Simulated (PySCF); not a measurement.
PySCF input file for BH5O3Si, SMILES OB(O)O[SiH3], r2SCAN/def2-TZVP. Geometry optimised at PBE0-D3(BJ)/def2-SVP. The values are those of a single conformer.

```python
import numpy as np
from pyscf import gto, scf, dft, lo
from pyscf.data import radii
from pyscf.prop.polarizability import rks as pol

mol = gto.M(
    atom='''
    B     0.04614615   -0.95565108    0.00000000
    O     0.82989741   -2.07157653    0.00000000
    H     0.35250875   -2.90352308    0.00000000
    O    -1.32597163   -0.96002909   -0.00000000
    H    -1.74567659   -1.82279747    0.00000000
    O     0.67361811    0.25069568   -0.00000000
    Si    0.01546859    1.78539466    0.00000000
    H    -0.81645741    2.00836694   -1.21900464
    H    -0.81645741    2.00836694    1.21900465
    H     1.15844051    2.73959637    0.00000000
    ''',
    basis='def2-TZVP',
    charge=0,
    spin=0,
    symmetry=True,
    max_memory=1600,
    verbose=4,
)
mf = dft.RKS(mol, xc='r2scan').density_fit(auxbasis='def2-universal-jkfit')
mf.grids.level = 4
mf.conv_tol = 1e-10
mf.max_cycle = 100
mf.kernel()
mf.analyze()

# [left out here: the lines that compute and print the populations, bond orders and multipoles]
```

Program output:

```
PySCF version 2.14.0

[INPUT] verbose = 4
[INPUT] num. atoms = 10
[INPUT] num. electrons = 48
[INPUT] charge = 0
[INPUT] spin (= nelec alpha-beta = 2S) = 0
[INPUT] symmetry True subgroup None
[INPUT] Mole.unit = angstrom
[INPUT] Symbol           X                Y                Z      unit          X                Y                Z       unit  Magmom
[INPUT]  1 B      0.046146150000  -0.955651080000   0.000000000000 AA    0.087203585203  -1.805918811845   0.000000000000 Bohr   0.0
[INPUT]  2 O      0.829897410000  -2.071576530000   0.000000000000 AA    1.568278816386  -3.914712287777   0.000000000000 Bohr   0.0
[INPUT]  3 H      0.352508750000  -2.903523080000   0.000000000000 AA    0.666144994013  -5.486863417554   0.000000000000 Bohr   0.0
[INPUT]  4 O     -1.325971630000  -0.960029090000   0.000000000000 AA   -2.505723229643  -1.814192051715   0.000000000000 Bohr   0.0
[INPUT]  5 H     -1.745676590000  -1.822797470000   0.000000000000 AA   -3.298850657165  -3.444587998850   0.000000000000 Bohr   0.0
[INPUT]  6 O      0.673618110000   0.250695680000   0.000000000000 AA    1.272953740447   0.473746175812   0.000000000000 Bohr   0.0
[INPUT]  7 Si     0.015468590000   1.785394660000   0.000000000000 AA    0.029231398633   3.373906931661   0.000000000000 Bohr   0.0
[INPUT]  8 H     -0.816457410000   2.008366940000  -1.219004640000 AA   -1.542880897272   3.795263474231  -2.303584914174 Bohr   0.0
[INPUT]  9 H     -0.816457410000   2.008366940000   1.219004650000 AA   -1.542880897272   3.795263474231   2.303584933071 Bohr   0.0
[INPUT] 10 H      1.158440510000   2.739596370000   0.000000000000 AA    2.189135295501   5.177086831153   0.000000000000 Bohr   0.0

nuclear repulsion = 223.73642658264
point group symmetry = Cs
symmetry origin: [-7.87385886e-10  7.87386008e-10  3.93692949e-10]
symmetry axis x: [ 1.00000000e+00 -2.47628457e-09 -3.12885751e-10]
symmetry axis y: [-2.47628457e-09 -1.00000000e+00 -1.73502655e-10]
[...]
MO #144 (A' #99), energy= 3.84988647644666 occ= 0
MO #145 (A' #100), energy= 3.90917731693823 occ= 0
MO #146 (A' #101), energy= 4.07706019622005 occ= 0
MO #147 (A' #102), energy= 4.18691352523166 occ= 0
MO #148 (A" #46), energy= 5.16598065167887 occ= 0
MO #149 (A" #47), energy= 5.24113374357034 occ= 0
MO #150 (A' #103), energy= 5.26391254591626 occ= 0
MO #151 (A' #104), energy= 5.26998184896133 occ= 0
MO #152 (A" #48), energy= 5.32630031085409 occ= 0
MO #153 (A" #49), energy= 5.37799588089955 occ= 0
MO #154 (A" #50), energy= 5.43485622066908 occ= 0
MO #155 (A' #105), energy= 5.44916243847772 occ= 0
MO #156 (A' #106), energy= 5.47237794178955 occ= 0
MO #157 (A" #51), energy= 5.57295108990935 occ= 0
MO #158 (A" #52), energy= 5.61274962263747 occ= 0
MO #159 (A' #107), energy= 5.6153190943332 occ= 0
MO #160 (A' #108), energy= 5.63884734440564 occ= 0
MO #161 (A' #109), energy= 5.78660747440966 occ= 0
MO #162 (A" #53), energy= 5.82833477013921 occ= 0
MO #163 (A" #54), energy= 5.86034216670275 occ= 0
MO #164 (A' #110), energy= 5.94425998299113 occ= 0
MO #165 (A' #111), energy= 6.05368773986854 occ= 0
MO #166 (A" #55), energy= 6.18222094686666 occ= 0
MO #167 (A' #112), energy= 6.23703577298193 occ= 0
MO #168 (A' #113), energy= 6.38744104988114 occ= 0
MO #169 (A' #114), energy= 6.3977433306909 occ= 0
MO #170 (A" #56), energy= 6.4162781315963 occ= 0
MO #171 (A' #115), energy= 6.42987951853131 occ= 0
MO #172 (A" #57), energy= 6.57012091246393 occ= 0
MO #173 (A' #116), energy= 6.63495289335198 occ= 0
MO #174 (A" #58), energy= 6.65382202789182 occ= 0
MO #175 (A' #117), energy= 6.7500520235703 occ= 0
MO #176 (A" #59), energy= 6.75394273787051 occ= 0
MO #177 (A' #118), energy= 6.82703863132798 occ= 0
MO #178 (A" #60), energy= 6.83443139751058 occ= 0
MO #179 (A" #61), energy= 6.88686995621629 occ= 0
MO #180 (A' #119), energy= 6.92418148982544 occ= 0
MO #181 (A' #120), energy= 6.93439057313933 occ= 0
MO #182 (A' #121), energy= 6.98896114185155 occ= 0
MO #183 (A' #122), energy= 7.145149694605 occ= 0
MO #184 (A' #123), energy= 7.33956973715863 occ= 0
MO #185 (A' #124), energy= 7.37023685211248 occ= 0
MO #186 (A' #125), energy= 7.71150634539335 occ= 0
MO #187 (A' #126), energy= 11.1257919593377 occ= 0
MO #188 (A' #127), energy= 16.3452839001385 occ= 0
MO #189 (A' #128), energy= 43.501681719294 occ= 0
MO #190 (A' #129), energy= 43.5295216938187 occ= 0
MO #191 (A' #130), energy= 43.8416697886433 occ= 0
 ** Mulliken pop on meta-lowdin orthogonal AOs  **
 ** Mulliken pop  **
pop of  0 B 1s            1.99967
pop of  0 B 2s            0.57708
pop of  0 B 3s            0.00614
pop of  0 B 4s            0.00064
pop of  0 B 5s            0.00166
pop of  0 B 2px           0.61183
pop of  0 B 2py           0.62587
pop of  0 B 2pz           0.52847
pop of  0 B 3px           0.01881
pop of  0 B 3py           0.00980
pop of  0 B 3pz           0.00393
pop of  0 B 4px           0.00279
pop of  0 B 4py           0.00335
pop of  0 B 4pz           0.00033
pop of  0 B 3dxy          0.00343
pop of  0 B 3dyz          0.00643
pop of  0 B 3dz^2         0.00145
pop of  0 B 3dxz          0.00451
pop of  0 B 3dx2-y2       0.00361
pop of  0 B 4dxy          0.00108
pop of  0 B 4dyz          0.00007
pop of  0 B 4dz^2         0.00029
pop of  0 B 4dxz          0.00021
pop of  0 B 4dx2-y2       0.00078
pop of  0 B 4f-3          0.00037
pop of  0 B 4f-2          0.00004
pop of  0 B 4f-1          0.00122
pop of  0 B 4f+0          0.00078
pop of  0 B 4f+1          0.00062
pop of  0 B 4f+2          0.00012
pop of  0 B 4f+3          0.00054
pop of  1 O 1s            1.99995
pop of  1 O 2s            1.57415
pop of  1 O 3s            0.00296
pop of  1 O 4s            0.00100
pop of  1 O 5s            0.00003
pop of  1 O 2px           1.74360
pop of  1 O 2py           1.38621
pop of  1 O 2pz           1.79949
pop of  1 O 3px           0.00269
pop of  1 O 3py           0.00649
pop of  1 O 3pz           0.00260
pop of  1 O 4px           0.00067
pop of  1 O 4py           0.00038
pop of  1 O 4pz           0.00041
pop of  1 O 3dxy          0.00473
pop of  1 O 3dyz          0.00004
pop of  1 O 3dz^2         0.00301
pop of  1 O 3dxz          0.00232
pop of  1 O 3dx2-y2       0.00136
pop of  1 O 4dxy          0.00028
pop of  1 O 4dyz          0.00001
pop of  1 O 4dz^2         0.00034
pop of  1 O 4dxz          0.00016
pop of  1 O 4dx2-y2       0.00013
pop of  1 O 4f-3          0.00006
pop of  1 O 4f-2          0.00000
pop of  1 O 4f-1          0.00026
pop of  1 O 4f+0          0.00015
pop of  1 O 4f+1          0.00017
pop of  1 O 4f+2          0.00004
pop of  1 O 4f+3          0.00062
pop of  2 H 1s            0.63487
pop of  2 H 2s            0.00720
pop of  2 H 3s            0.00573
pop of  2 H 2px           0.00128
pop of  2 H 2py           0.00079
pop of  2 H 2pz           0.00174
pop of  3 O 1s            1.99995
pop of  3 O 2s            1.57756
pop of  3 O 3s            0.00308
pop of  3 O 4s            0.00107
pop of  3 O 5s            0.00005
pop of  3 O 2px           1.56251
pop of  3 O 2py           1.57489
pop of  3 O 2pz           1.80852
pop of  3 O 3px           0.00451
pop of  3 O 3py           0.00339
pop of  3 O 3pz           0.00289
pop of  3 O 4px           0.00040
pop of  3 O 4py           0.00062
pop of  3 O 4pz           0.00039
pop of  3 O 3dxy          0.00182
pop of  3 O 3dyz          0.00127
pop of  3 O 3dz^2         0.00286
pop of  3 O 3dxz          0.00083
pop of  3 O 3dx2-y2       0.00382
pop of  3 O 4dxy          0.00012
pop of  3 O 4dyz          0.00009
pop of  3 O 4dz^2         0.00032
pop of  3 O 4dxz          0.00006
pop of  3 O 4dx2-y2       0.00025
pop of  3 O 4f-3          0.00006
pop of  3 O 4f-2          0.00004
pop of  3 O 4f-1          0.00023
pop of  3 O 4f+0          0.00015
pop of  3 O 4f+1          0.00021
pop of  3 O 4f+2          0.00001
pop of  3 O 4f+3          0.00062
pop of  4 H 1s            0.63288
pop of  4 H 2s            0.00728
pop of  4 H 3s            0.00590
pop of  4 H 2px           0.00105
pop of  4 H 2py           0.00090
pop of  4 H 2pz           0.00170
pop of  5 O 1s            1.99995
pop of  5 O 2s            1.56237
pop of  5 O 3s            0.00182
pop of  5 O 4s            0.00087
pop of  5 O 5s            0.00007
pop of  5 O 2px           1.78118
pop of  5 O 2py           1.49634
pop of  5 O 2pz           1.75545
pop of  5 O 3px           0.00399
pop of  5 O 3py           0.00201
pop of  5 O 3pz           0.00346
pop of  5 O 4px           0.00109
pop of  5 O 4py           0.00146
pop of  5 O 4pz           0.00080
pop of  5 O 3dxy          0.00330
pop of  5 O 3dyz          0.00004
pop of  5 O 3dz^2         0.00208
pop of  5 O 3dxz          0.00182
pop of  5 O 3dx2-y2       0.00169
pop of  5 O 4dxy          0.00040
pop of  5 O 4dyz          0.00009
pop of  5 O 4dz^2         0.00032
pop of  5 O 4dxz          0.00021
pop of  5 O 4dx2-y2       0.00016
pop of  5 O 4f-3          0.00022
pop of  5 O 4f-2          0.00000
pop of  5 O 4f-1          0.00029
pop of  5 O 4f+0          0.00018
pop of  5 O 4f+1          0.00009
pop of  5 O 4f+2          0.00014
pop of  5 O 4f+3          0.00052
pop of  6 Si 1s           1.99998
pop of  6 Si 2s           1.99975
pop of  6 Si 3s           1.02603
pop of  6 Si 4s           0.00456
pop of  6 Si 5s           0.00021
pop of  6 Si 2px          1.99990
pop of  6 Si 2py          1.99990
pop of  6 Si 2pz          1.99990
pop of  6 Si 3px          0.77758
pop of  6 Si 3py          0.50826
pop of  6 Si 3pz          0.83666
pop of  6 Si 4px          0.01136
pop of  6 Si 4py          0.00902
pop of  6 Si 4pz          0.01104
pop of  6 Si 5px          0.00076
pop of  6 Si 5py          0.00137
pop of  6 Si 5pz          0.00037
pop of  6 Si 6px          0.00005
pop of  6 Si 6py          0.00011
pop of  6 Si 6pz          0.00003
pop of  6 Si 3dxy         0.01110
pop of  6 Si 3dyz         0.00959
pop of  6 Si 3dz^2        0.00530
pop of  6 Si 3dxz         0.00894
pop of  6 Si 3dx2-y2      0.00734
pop of  6 Si 4dxy         0.00305
pop of  6 Si 4dyz         0.00087
pop of  6 Si 4dz^2        0.00184
pop of  6 Si 4dxz         0.00231
pop of  6 Si 4dx2-y2      0.00132
pop of  6 Si 4f-3         0.00062
pop of  6 Si 4f-2         0.00018
pop of  6 Si 4f-1         0.00029
pop of  6 Si 4f+0         0.00008
pop of  6 Si 4f+1         0.00106
pop of  6 Si 4f+2         0.00009
pop of  6 Si 4f+3         0.00047
pop of  7 H 1s            1.10428
pop of  7 H 2s            0.00365
pop of  7 H 3s            0.00091
pop of  7 H 2px           0.00133
pop of  7 H 2py           0.00020
pop of  7 H 2pz           0.00297
pop of  8 H 1s            1.10428
pop of  8 H 2s            0.00365
pop of  8 H 3s            0.00091
pop of  8 H 2px           0.00133
pop of  8 H 2py           0.00020
pop of  8 H 2pz           0.00297
pop of  9 H 1s            1.09670
pop of  9 H 2s            0.00370
pop of  9 H 3s            0.00066
pop of  9 H 2px           0.00271
pop of  9 H 2py           0.00164
pop of  9 H 2pz           0.00002
 [note: PySCF takes these on meta-Lowdin orbitals]
 ** Mulliken atomic charges  **
charge of    0B =      0.58408
charge of    1O =     -0.53435
charge of    2H =      0.34839
charge of    3O =     -0.55262
charge of    4H =      0.35029
charge of    5O =     -0.62241
charge of    6Si =      0.75873
charge of    7H =     -0.11334
charge of    8H =     -0.11334
charge of    9H =     -0.10543
Dipole moment(X, Y, Z, Debye): -1.89409, -2.30959,  0.00000
Mulliken charges [ 0.4388 -0.4236  0.3049 -0.4378  0.3086 -0.4059  0.3661 -0.0514 -0.0514
 -0.0483] spin [0. 0. 0. 0. 0. 0. 0. 0. 0. 0.]
lowdin charges [-1.1301  0.1882  0.1994  0.1773  0.1996  0.2537  0.2483 -0.0446 -0.0446
 -0.0471] spin [0. 0. 0. 0. 0. 0. 0. 0. 0. 0.]
meta_lowdin charges [ 0.5841 -0.5344  0.3484 -0.5526  0.3503 -0.6224  0.7587 -0.1133 -0.1133
 -0.1054] spin [0. 0. 0. 0. 0. 0. 0. 0. 0. 0.]
IAO charges [ 0.6399 -0.5728  0.3677 -0.5902  0.3697 -0.6716  0.8907 -0.1474 -0.1474
 -0.1387] spin [0. 0. 0. 0. 0. 0. 0. 0. 0. 0.]
bond order B1-O2: Mayer 1.298, Wiberg (Lowdin) 1.978
bond order B1-H3: Mayer 0.030, Wiberg (Lowdin) 0.147
bond order O2-H3: Mayer 0.884, Wiberg (Lowdin) 0.961
bond order B1-O4: Mayer 1.255, Wiberg (Lowdin) 1.940
bond order B1-H5: Mayer 0.026, Wiberg (Lowdin) 0.143
bond order O4-H5: Mayer 0.885, Wiberg (Lowdin) 0.963
bond order B1-O6: Mayer 1.186, Wiberg (Lowdin) 1.839
bond order B1-Si7: Mayer 0.049, Wiberg (Lowdin) 0.276
bond order O6-Si7: Mayer 1.110, Wiberg (Lowdin) 1.420
bond order Si7-H8: Mayer 0.941, Wiberg (Lowdin) 0.958
bond order Si7-H9: Mayer 0.941, Wiberg (Lowdin) 0.958
bond order Si7-H10: Mayer 0.952, Wiberg (Lowdin) 0.966
dipole / D [-1.8941 -2.3096  0.    ] traceless quadrupole (Buckingham) / D A [[-7.6618  8.0044 -0.    ]
 [ 8.0044 11.7278  0.    ]
 [-0.      0.     -4.066 ]]
ESP charges [ 0.6879 -0.6729  0.4136 -0.6632  0.4069 -0.3243  0.3483 -0.0641 -0.0641
 -0.068 ]
Isotropic polarizability 49.4114592257
Polarizability anisotropy 14.2298995813
```

The calculation finished and met its thresholds. The polarizabilities are in bohr³. The printed anisotropy is formed from the diagonal elements of the tensor alone; it leaves out the xy element (1.49 bohr³ in this frame), so the full anisotropy is slightly larger.

Cost: about 4 core-minutes (a rough figure).
